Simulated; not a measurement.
Species: C3H7O, SMILES `C1[OH+]CC1` with one electron removed (charge 2, multiplicity 2), formula C3H7O.

### Question
How many basis functions does frozen-core CCSD(T)/cc-pVTZ // B3LYP-D3(BJ)/def2-TZVP use, how many core orbitals are frozen, and how many electrons are correlated?

### Answer
218 basis functions and 4 frozen orbitals, which leaves 23 correlated electrons. Core time is of the order of hours.
